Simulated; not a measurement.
The numbers below are computed, except where a source is named.
Yb52+, 18 electrons, occupied as [Ar].

Code: a radial shooting solver on a logarithmic mesh with Libxc functionals. Model: Dirac Kohn-Sham, PBE, spin-unpolarised, spherical densities, point nucleus.

Energy parts (eV):
| part | energy |
|---|---|
| total | -311232.32 |
| kinetic | 352805.73 |
| electron-nucleus | -697373.15 |
| Hartree | 37863.39 |
| exchange-correlation | -4528.30 |

Orbitals (lengths in bohr, moments of r in powers of bohr; <r^-3> diverges for s and p1/2):
| orbital | occ. | eigenvalue (eV) | <r^2> | <r^-3> | <r> | small-component weight |
|---|---|---|---|---|---|---|
| 1s1/2 | 2 | -64795.26 | 0.0005297 | - | 0.01966 | 6.90e-02 |
| 2s1/2 | 2 | -13889.45 | 0.007990 | - | 0.08199 | 1.58e-02 |
| 2p1/2 | 2 | -13444.09 | 0.005737 | - | 0.06809 | 1.57e-02 |
| 2p3/2 | 4 | -12379.66 | 0.006892 | 13720 | 0.07536 | 1.44e-02 |
| 3s1/2 | 2 | -5379.007 | 0.04630 | - | 0.2013 | 5.95e-03 |
| 3p1/2 | 2 | -5209.776 | 0.04181 | - | 0.1898 | 5.88e-03 |
| 3p3/2 | 4 | -4939.525 | 0.04669 | 3652 | 0.2010 | 5.54e-03 |

The highest occupied level is 3p3/2 at -4939.5 eV. For comparison, the ionisation energy in NIST's Atomic Spectra Database is 4988 eV (theoretical). In exact Kohn-Sham theory the highest level is minus the ionisation energy, but local and semilocal functionals leave it too shallow, through self-interaction and a potential that decays too fast; potentials with the right tail come closer. The density falls to 0.001 e/bohr^3 at r = 0.62 bohr. Summed over all electrons, <r^2> = 0.4191 bohr^2, which gives a Langevin (diamagnetic) susceptibility term of -0.332 x 10^-6 cm^3/mol.

Run on one thread of a shared host, so times are rough (Arm Neoverse N1): 0.08 s of CPU time, 0.08 s wall, 13 iterations on 2476 mesh points.
